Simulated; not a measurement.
Reactions of CH$_{5}$BGeO (`[BH2][GeH2][CH]=O`).

Gas-phase electronic energies from the program, PBE0-D4/def2-TZVP geometries. CBS: MP2 limit from def2 TZ/QZ plus the TZ coupled-cluster correction, frozen cores. This one scheme is used for every species, atoms too. DFT in def2-TZVPP. B3LYP here is the variant with VWN-RPA as its local correlation; programs differ in this. No spin–orbit coupling; open shells (•) take unrestricted orbitals. Spin–orbit coupling would lower the free atoms: a little for B, C, O; clearly for Ge. For Br, Ge outer-core shells are correlated without core-valence functions, so the limit isn't a true one: a few kJ/mol of doubt a bond, and 10 to 20 or more in all where bonds break to atoms. Scalar relativity is left out up to krypton. One conformer a species, not always the lowest.

```tsv
reaction	B3LYP-D4 (eV)	PBE-D4 (eV)	CCSD(T)/CBS(def2) (eV)
`[BH2][GeH2][CH]=O` + H₂ → `O=[CH][GeH3]` + BH₃	-0.23	-0.06	-0.21
`[BH2][GeH2][CH]=O` → B• + C• + Ge• + 5 H• + O•	31.20	31.85	31.14
`[BH2][GeH2][CH]=O` + NH₃ → `[NH2][GeH2][CH]=O` + BH₃	-0.02	0.16	-0.02
`[BH2][GeH2][CH]=O` + HBr → `[BH2][GeH2][Br]` + `C=O`	-1.05	-0.91	-1.08
`[BH2][GeH2][CH]=O` + HCl → `[BH2][GeH2][Cl]` + `C=O`	-0.95	-0.81	-0.97
`[BH2][GeH2][CH]=O` + `[OH][AlH][Cl]` → `[BH2][GeH2][Cl]` + `O=[CH][AlH][OH]`	0.96	1.03	0.98
`[BH2][GeH2][CH]=O` + `[AlH3]` → `O=[CH][GeH2][AlH2]` + BH₃	-0.41	-0.38	-0.40
`[BH2][GeH2][CH]=O` + H₂O → `[BH2][GeH2][OH]` + `C=O`	-0.39	-0.23	-0.39
`[BH2][GeH2][CH]=O` + CH₃SH → `BSC` + `O=[CH][GeH3]`	-1.22	-1.22	-1.19
`[BH2][GeH2][CH]=O` → `O=C[BH][GeH3]`	-0.27	-0.35	-0.28
```

Largest T1 diagnostic: 0.018, for `O=C[BH][GeH3]`.

Wall times of runs on species here (2 to 9 atoms): PBE0-D4/def2-TZVPP single point (20 runs), 0.05 to 3.9 s each; B3LYP-D4/def2-TZVPP single point (20 runs), 0.1 to 7 s each; PBE0-D4/def2-TZVP relaxation (20 runs), 0.15 s to 1.8 min each; PBE0-D4/def2-TZVP vibrational analysis (19 runs), 0.15 s to 3 min each. They ran on 2 to 4 threads of various AMD EPYC, Arm Neoverse and Intel Xeon processors (where recorded). Some hosts were shared, and the program was a development build.
